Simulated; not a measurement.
Coulomb parameter of the 6d shell of the dubnium ion Db3+ in the model configuration [Rn] 5f14 6d0.5 7p1.5, as a second difference U = [E(n + 0.5) + E(n - 0.5) - 2 E(n)] / (0.5)^2 with all orbitals relaxed. "Bare": the charge of the atom changes with n. "Screened": the 7p shell takes up the change at fixed total charge, which measures U(6d,6d) + U(7p,7p) - 2 U(6d,7p). All-electron calculation, scalar-relativistic Kohn-Sham, BLYP, spin-unpolarised, spherical densities, point nucleus. Program: a radial shooting solver on a logarithmic mesh with Libxc functionals. Estimate both.

Answer. U(bare) = 10.586 eV, U(screened by 7p) = 1.353 eV, against the Slater integral F0(6d,6d) = 12.357 eV with frozen orbitals.

Run times: 5 timed runs behind this took 0.27 to 0.28 s of wall time each (median 0.28 s), on one thread (processor not recorded).
